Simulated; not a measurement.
Program: an electronic-structure code. Geometries: PBE0-D4/def2-TZVP. ΔE: electronic, gas phase. CBS: MP2 limit from def2 TZ/QZ plus the TZ coupled-cluster correction, frozen cores. This one scheme is used for every species. DFT in def2-TZVPP. B3LYP here is the variant with VWN-RPA as its local correlation; programs differ in this. HSE06 is defined as in plane-wave codes. One conformer a species, not always the lowest.

Reaction (cleavage of the Al–Si bond): `[CH3][Al]([NH2])[SiH3]` + NH₃ → `[CH3][Al]([NH2])[NH2]` + SiH₄

```json
{"level": "B3LYP", "ΔE (kJ/mol)": "-81.1"}
{"level": "HSE06", "ΔE (kJ/mol)": "-64.8"}
{"level": "CCSD/def2-TZVPP", "ΔE (kJ/mol)": "-81.0"}
{"level": "HF/CBS(def2)", "ΔE (kJ/mol)": "-96.7"}
```

(1) What does CCSD(T)/CBS give? (Estimate.)

Largest T1 diagnostic among the species: 0.012.

Answers

(1) The calculation gave: -79.3 kJ/mol. The listed levels differ from it by -1.8, 14.5, -1.7, -17.4 kJ/mol.

Leaving LDA and LC-ωPBE aside and taking each functional with its dispersion term where it has one, the values, not all of them listed here, spread over 27.8 kJ/mol, from CAM-B3LYP-D4 to PBE-D4. LDA lies −5.0 kJ/mol from PBE without D4. From BLYP to BHLYP (50 % exact exchange), in def2-TZVPP and without D4, ΔE moves by −11.0 kJ/mol.

CCSD(T)/CBS has its own doubt, a few kJ/mol and more with outer-core shells, so smaller differences from it don't rank the levels.

Wall-clock times of runs on species here (4 to 12 atoms): PBE0-D4/def2-TZVPP single point (4 runs), 0.45 to 2.7 s each; PBE0-D4/def2-TZVP vibrational analysis (4 runs), 7.5 s to 2.1 min each. They ran on 2 to 4 threads of AMD EPYC 7R13 or Arm Neoverse V1 (where recorded). Some hosts were shared, so the times are rough. The program was a development build.
